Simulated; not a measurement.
Q: Charge is removed step by step from the 6p down level of neutral thorium, starting from [Hg] 6p(up 3, down 3) 6d2 7s2. All-electron calculation, scalar-relativistic Kohn-Sham, PBE, spin-polarised, spherical densities, finite nucleus; open shells are filled with parallel spins first (spin-orbit coupling, left out, can overturn this in heavy ions); Fermi nuclear charge, rms radius 5.7848 fm. Program: a radial shooting solver on a logarithmic mesh with Libxc functionals. At the starting occupation the eigenvalue is -22.900 eV. Estimate the energy to remove one whole electron from this level, the eigenvalue at the end, and how far E(n) bends from a straight line.

A: Delta-SCF 26.936 eV; final eigenvalue -31.247 eV; the deviation from the straight line is -1.045 eV at 0.5 electron removed, the largest on the grid computed. Slater's transition state (half an electron removed) gives 26.904 eV. Integrating minus the eigenvalue over the occupation (Janak's theorem) gives 26.960 eV. In this scalar-relativistic scheme the density is built from large components alone, so the theorem holds only approximately. The mean slope of the eigenvalue, de/dn, is 8.35 eV per electron.

Timing: 5 timed runs behind this took 0.42 to 0.43 s of wall time each (median 0.42 s), on one thread (processor not recorded).
